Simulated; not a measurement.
A set of 12 reactions (ligand exchange), with CCSD(T)/CBS values in kJ/mol:

```tsv
reaction	ΔE
`NC(N)([SiH3])S` + `BNCC` → `BN([SiH3])CC` + `NC(N)S`	-57.2
`O[SiH](F)S` + `CBO` → `CBO[SiH](O)F` + H₂S	-49.0
`[CH3][In]([Cl])[C]#N` + NH₃ → `[CH3][In]([NH2])[Cl]` + `C#N`	22.7
`C[Si@H]1N[C@@H]1[GaH2]` + `CNC` → `C[N](C)[GaH2]` + `C[SiH]1CN1`	-54.3
`C[SiH2]C(N)F` + `SS` → `C[SiH2]SS` + `NCF`	-88.8
`O=[CH][GaH][F]` + `CC(C)N` → `CC(C)[NH][GaH][F]` + `C=O`	-79.4
`C[SiH2][AlH][O][SiH3]` + `PS` → `C[SiH2]SP` + `[AlH2][O][SiH3]`	-64.1
`CO[SiH](F)[SeH]` + `[OH][GeH3]` → `CO[SiH](F)[O][GeH3]` + H₂Se	-77.4
`PBS` + HCl → `SBCl` + PH₃	-61.1
`[CH3][Sn]([SH])([Cl])[Cl]` + `CCO` → `CC[O][Sn]([CH3])([Cl])[Cl]` + H₂S	28.9
`N[SiH2][SeH]` + H₂Se → `[SeH][SiH2][SeH]` + NH₃	-13.6
`N/C(Cl)=[CH]/[GeH3]` + `CSS` → `CS[S][GeH3]` + `C=C(N)Cl`	-51.4
```

Isolated molecules relaxed with PBE0-D4/def2-TZVP; ΔE leaves out vibrations. CBS: MP2 limit from def2 TZ/QZ plus the TZ coupled-cluster correction, frozen cores. This one scheme is used for every species. DFT in def2-TZVPP. B3LYP here is the variant with VWN-RPA as its local correlation; programs differ in this. def2 core potentials past Kr. For Ga, Ge, In, Se, Sn outer-core shells are correlated without core-valence functions, which leaves a few kJ/mol of doubt a bond. Scalar relativity is left out up to krypton. Each species was taken in one conformer, which may not be the lowest.

(1) Give the mean, mean absolute and largest difference (level minus CCSD(T)/CBS, kJ/mol) for: r2SCAN-D4, PBE0-D4, B3LYP-D4, ωB97X-V, ωB97M-V, r2SCAN, PBE0, B3LYP, MP2/def2-TZVPP, CCSD(T)/def2-TZVPP, MP2/def2-QZVPP, SCS-MP2/def2-QZVPP, HF/CBS(def2), CCSD/CBS(def2). (Estimate.)

The largest T1 diagnostic in the set is 0.016, for `PBS` (customary mark 0.02).

CCSD(T)/CBS is a level of theory with its own doubt, and the functionals carry their triple-zeta basis error, so these figures describe this set and don't rank the functionals.

Answers

(1) The calculation gave: 
```json
{"level": "r2SCAN-D4", "mean": "2.7", "mean absolute": "3.4", "largest": "9.1"}
{"level": "PBE0-D4", "mean": "5.4", "mean absolute": "6.8", "largest": "12.3"}
{"level": "B3LYP-D4", "mean": "1.4", "mean absolute": "3.4", "largest": "10.3"}
{"level": "ωB97X-V", "mean": "2.0", "mean absolute": "3.0", "largest": "8.7"}
{"level": "ωB97M-V", "mean": "2.0", "mean absolute": "4.0", "largest": "10.7"}
{"level": "r2SCAN", "mean": "3.1", "mean absolute": "3.9", "largest": "10.7"}
{"level": "PBE0", "mean": "6.6", "mean absolute": "7.3", "largest": "16.6"}
{"level": "B3LYP", "mean": "3.5", "mean absolute": "5.8", "largest": "18.7"}
{"level": "MP2/def2-TZVPP", "mean": "-1.7", "mean absolute": "3.3", "largest": "-9.6"}
{"level": "CCSD(T)/def2-TZVPP", "mean": "0.3", "mean absolute": "3.0", "largest": "6.4"}
{"level": "MP2/def2-QZVPP", "mean": "-2.1", "mean absolute": "3.3", "largest": "-12.0"}
{"level": "SCS-MP2/def2-QZVPP", "mean": "-2.2", "mean absolute": "3.2", "largest": "-8.6"}
{"level": "HF/CBS(def2)", "mean": "-3.2", "mean absolute": "11.2", "largest": "-24.8"}
{"level": "CCSD/CBS(def2)", "mean": "-0.3", "mean absolute": "1.5", "largest": "-3.4"}
```

Wall times of runs on species here (2 to 15 atoms): PBE0-D4/def2-TZVPP single point (45 runs), 0.2 to 12 s each on 2 to 4 threads, plus one NVIDIA H100 GPU for 4 of the runs; r2SCAN-D4/def2-TZVPP single point (45 runs), 0.45 to 11 s each on 2 to 4 threads, plus one NVIDIA H100 GPU for 4 of the runs; wB97X-V/def2-TZVPP single point (45 runs), 0.45 to 18 s each on 2 to 4 threads, plus one NVIDIA H100 GPU for 4 of the runs; CCSD(T)/def2-QZVPP single point (12 runs), 0.95 s to 5.5 min each on 2 to 4 threads, plus one NVIDIA H100 GPU for one of the runs; PBE0-D4/def2-TZVP relaxation (45 runs), 0.6 s to 2.2 min each on 2 to 4 threads, plus one NVIDIA H100 GPU for 5 of the runs; PBE0-D4/def2-TZVP vibrational analysis (38 runs), 1.5 s to 7.2 min each on 2 to 4 threads, plus one NVIDIA H100 GPU for 3 of the runs. They ran on various AMD EPYC, Arm Neoverse and Intel Xeon processors (where recorded). Some hosts and some GPUs were shared, and the program was a development build.
